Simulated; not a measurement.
Values are calculated unless marked as measured or tabulated.
Po3+, configuration [Hg] 6p1.

Code: a radial shooting solver on a logarithmic mesh with Libxc functionals. Model: scalar-relativistic Kohn-Sham, PBE, spin-unpolarised, spherical densities, finite nucleus; Fermi nuclear charge, rms radius 5.5628 fm.

Energy parts (eV):
| part | energy |
|---|---|
| total | -603644.91 |
| kinetic | 686610.34 |
| electron-nucleus | -1507895.38 |
| Hartree | 228574.81 |
| exchange-correlation | -10934.69 |

Orbitals (lengths in bohr, moments of r in powers of bohr):
orbital,occ.,eigenvalue (eV),<r>,<1/r>,<r^4>
1s,2,-93240.12,0.01554,105.2,3.136e-07
2s,2,-16853.90,0.06539,24.73,0.00004479
2p,6,-14387.02,0.05968,21.54,0.00003776
3s,2,-4112.807,0.1687,9.161,0.001599
3p,6,-3410.089,0.1711,8.241,0.001804
3d,10,-2713.576,0.1551,7.718,0.001386
4s,2,-978.9351,0.3701,3.958,0.03433
4p,6,-748.6170,0.3954,3.546,0.04631
4d,10,-488.2370,0.4143,3.193,0.06125
4f,14,-202.4197,0.4289,2.815,0.09134
5s,2,-200.8787,0.8093,1.693,0.7669
5p,6,-135.2941,0.9201,1.455,1.331
5d,10,-62.1020,1.163,1.126,3.869
6s,2,-43.6124,1.927,0.6679,24.82
6p,1,-29.9851,2.365,0.5358,57.16

The highest occupied level is 6p at -29.985 eV. For comparison, the ionisation energy in NIST's Atomic Spectra Database is 36 eV (theoretical). In exact Kohn-Sham theory the highest level is minus the ionisation energy, but local and semilocal functionals leave it too shallow, through self-interaction and a potential that decays too fast; potentials with the right tail come closer.

Beside tabulated values, note that spin-unpolarised runs miss the spin-polarisation part of the exchange energy of open shells, and scalar-relativistic runs lack spin-orbit coupling.

The calculation behind this took 0.12 s of wall time on one thread (processor not recorded).
